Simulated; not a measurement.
This geometry of C3H10BNO (16 atoms, charge 0, multiplicity 1) is a first-order saddle point.

Theory: RKS r2SCAN/STO-3G.

```xyz
16
Properties=species:S:1:pos:R:3
C -1.817 -0.953 0.700
N -0.849 0.094 0.297
B 0.474 -0.125 -0.158
C 1.062 -1.599 -0.277
O 1.359 0.871 -0.531
C 0.953 2.274 -0.469
H -2.719 -0.939 0.058
H -1.338 -1.939 0.607
H -2.143 -0.819 1.750
H -1.258 1.045 0.381
H 2.093 -1.579 -0.651
H 0.474 -2.222 -0.966
H 1.073 -2.116 0.692
H -0.079 2.452 -0.112
H 1.647 2.816 0.205
H 1.045 2.716 -1.482
```

**Question.** Which two structures does it join? (They come from a converged band through this point; their orientation in space is the band's.)

**Answer.** No bond is made or broken. The dihedral B3–O5–C6–H14 goes from -62 to 61°. The two ends are copies of one structure, up to a mirror image or an exchange of like atoms.

First end point:

```xyz
16
Properties=species:S:1:pos:R:3
C -1.764 -0.863 0.825
N -0.783 0.132 0.330
B 0.496 -0.150 -0.205
C 1.030 -1.640 -0.342
O 1.370 0.834 -0.647
C 0.906 2.217 -0.533
H -2.714 -0.811 0.259
H -1.340 -1.871 0.706
H -1.996 -0.704 1.896
H -1.137 1.105 0.420
H 2.038 -1.656 -0.775
H 0.385 -2.251 -0.988
H 1.081 -2.150 0.631
H -0.004 2.409 -1.140
H 0.691 2.507 0.518
H 1.717 2.868 -0.911
```

Last end point:

```xyz
16
Properties=species:S:1:pos:R:3
C -1.817 -0.871 0.689
N -0.805 0.128 0.271
B 0.512 -0.148 -0.167
C 1.060 -1.636 -0.266
O 1.411 0.841 -0.541
C 0.933 2.222 -0.461
H -2.732 -0.802 0.069
H -1.392 -1.879 0.575
H -2.111 -0.732 1.748
H -1.166 1.100 0.343
H 2.096 -1.647 -0.627
H 0.464 -2.249 -0.957
H 1.045 -2.146 0.708
H 0.654 2.513 0.574
H 1.763 2.876 -0.791
H 0.062 2.408 -1.123
```

**Question.** How far does it lie above each of them?

**Answer.** 0.086 eV above the first and 0.086 eV above the second. This is the barrier of this one path; another mechanism may lie lower. Limits of this set-up: minimal basis.

The run took 6.7 min on 1 thread of Intel(R) Xeon(R) Platinum 8488C (Sapphire Rapids) (shared host), peak memory 0.17 GiB.
